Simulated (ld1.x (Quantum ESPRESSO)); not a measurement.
**Pseudopotential generation for promethium (Pm): ultrasoft, PBE, scalar-relativistic.**

The input file (ld1.x (Quantum ESPRESSO) 7.5):

```
&input
   title='Pm', zed=61., rel=1, dft='PBE', iswitch=3,
   config='[Xe] 4f5 5d0 6s1.5 6p0.5',
   nld=4, rlderiv=4.40, eminld=-5.0, emaxld=5.0, deld=0.02
 /
 &inputp
   pseudotype=3, tm=.true., lloc=-1, rcloc=3.10,
   nlcc=.true., new_core_ps=.true., rcore=0.90,
   which_augfun='PSQ', rmatch_augfun_nc=.true.,
   file_pseudopw='Pm.UPF', file_wfcaegen='ae.wfc', file_wfcncgen='nc.wfc', file_beta='beta', file_chi='chi', file_wfcusgen='us.wfc'
 /
8
5S  1  0   2.00   0.00  1.85  2.25  0.0
6S  2  0   1.50   0.00  1.85  2.25  0.0
5P  2  1   6.00   0.00  2.70  3.75  0.0
6P  3  1   0.50   0.00  2.70  3.75  0.0
5D  3  2   0.00   0.00  3.70  4.05  0.0
5D  3  2   0.00   0.25  3.70  4.05  0.0
4F  4  3   5.00   0.00  1.00  1.25  0.0
4F  4  3   0.00   1.40  1.00  1.25  0.0
 &test
   configts(1)='4f5 5s2 5p6 5d0 6s1.5 6p0.5'
 /
```

Command:

```bash
ld1.x < Pm.in > Pm.out
```

Resulting log (shortened: banner, matrices, multipoles, cross overlaps and the repeated all-electron block are left out):

```
[... start of the log left out ...]
       (This warning will only be printed once per wavefunction)

       Zero norm: self consistency problem; state:  6 (l=  1, j=0.0)

     ------------------- End of pseudopotential generation -------------------

     Computing logarithmic derivative in   4.40568

       Warning: n=1, l=0 expected 0 nodes, found 1
       Setting wfc to zero for this iteration
       (This warning will only be printed once per wavefunction)

       Warning: n=2, l=1 expected 0 nodes, found 1
       Setting wfc to zero for this iteration
       (This warning will only be printed once per wavefunction)

       Zero norm: self consistency problem; state:  6 (l=  1, j=0.0)

       Warning: n=4, l=3 expected 0 nodes, found 1
       Setting wfc to zero for this iteration
       (This warning will only be printed once per wavefunction)

       Zero norm: self consistency problem; state:  1 (l=  3, j=0.0)
       Zero norm: self consistency problem; state:  2 (l=  0, j=0.0)

     [... 2 repeated lines left out ...]
       (This warning will only be printed once per wavefunction)

       Zero norm: self consistency problem; state:  5 (l=  0, j=0.0)

 %%%%%%%%%%%%%%%%%%%%%%%%%%%%%%%%%%%%%%%%%%%%%%%%%%%%%%%%%%%%%%%%%%%%%%%%%%%%%%
     Error in routine chargeps (1):
     negative rho
 %%%%%%%%%%%%%%%%%%%%%%%%%%%%%%%%%%%%%%%%%%%%%%%%%%%%%%%%%%%%%%%%%%%%%%%%%%%%%%

     stopping ...
```

The run stopped because the pseudo-density turned negative during the self-consistent test, most likely because a state had been found with a wrong node count and its wave set to zero before.

The run took about 0.66 s on one core of a shared server CPU.
